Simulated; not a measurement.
`N[Si](N)([SiH3])Cl` + `C#C[SiH](F)OC` → `N[Si](N)(F)[SiH3]` + `C#C[SiH](Cl)OC`  (redistribution)

Gas-phase electronic energies from the program, PBE0-D4/def2-TZVP geometries. CCSD(T)/CBS is the MP2 limit (def2-TZVPP, def2-QZVPP) plus CCSD(T) − MP2 in def2-TZVPP, frozen cores. DFT in def2-TZVPP. One conformer a species, not always the lowest.

```csv
level,ΔE (kJ/mol)
r2SCANh-D4,2.5
BLYP,1.6
```

Q: What does CCSD(T)/CBS give? (Best estimate.)

A: The calculation gave: +3.5 kJ/mol. The listed levels differ from it by -1.0, -1.9 kJ/mol.

Largest T1 diagnostic among the species: 0.012.

Leaving LDA and LC-ωPBE aside and taking each functional with its dispersion term where it has one, the values, not all of them listed here, spread over 1.6 kJ/mol, from B97M-V to BHLYP-D4.

CCSD(T)/CBS has its own doubt, a few kJ/mol and more with outer-core shells, so smaller differences from it don't rank the levels.

Wall-clock times of runs on species here: CCSD(T)/def2-TZVPP single point (4 runs), 9 s to 4.6 min each. They ran on 2 to 4 threads of various AMD EPYC and Arm Neoverse processors, plus one NVIDIA H100 GPU for one of the runs. Shared hosts and GPUs; development build.
